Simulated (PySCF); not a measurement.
Molecule: `InChI=1S/CBrClF2/c2-1(3,4)5`.

Geometry (Å), atoms numbered from 1 in this order:
```xyz
5

F    -0.2728   -0.9731   -0.9553
C    -0.0652   -0.0860    0.0073
F    -0.3119   -0.6831    1.1646
Cl   -1.1492    1.3068   -0.2031
Br    1.8077    0.4382   -0.0307
```

Frames of a GFN2-xTB Langevin trajectory at 200 K; GIAO PBE0/pcSseg-1 shieldings in PySCF 2.14.0 with density-fitted response routines, gas phase, non-relativistic; equivalent atoms averaged within each frame.

Shifts are taken against calculated references (same method and geometry level): 19F (σ = 170.95 ppm) against CFCl3; TMS for 13C (σ = 186.93 ppm); 35Cl (σ = 949.78 ppm) vs HCl; 79Br (σ = 2622.05 ppm) vs HBr. The references are static minima.

**Question.** How do the shifts (ppm) fluctuate along the trajectory?

**Answer.** 
```csv
time (fs),F1/F3,C2,Cl4,Br5
optimised geometry,-0.3,151.5,506,1215
250,19.9,162.2,581,1386
425,-4.3,149.1,520,1290
625,-8.7,145.9,515,1129
800,6.9,153.1,505,1120
1000,5.2,154.1,560,1319
mean of frames,3.8,152.9,536,1249
standard deviation,11.1,6.2,33,119
```

5 frames give an uncertainty of the mean of about the standard deviation over 2.2 at best, since frames this close in time may not be independent; classical motion lacks zero-point vibration, and the reference would need the same averaging.

Timing: 6 timed runs behind this (PBE0/pcSseg-1 NMR shielding; inputs of 5 atoms) took 9.4 to 18 s of wall time each (median 15 s), on one thread of Intel Xeon at 2.5 GHz (where recorded). Some hosts were shared, so the times are rough.
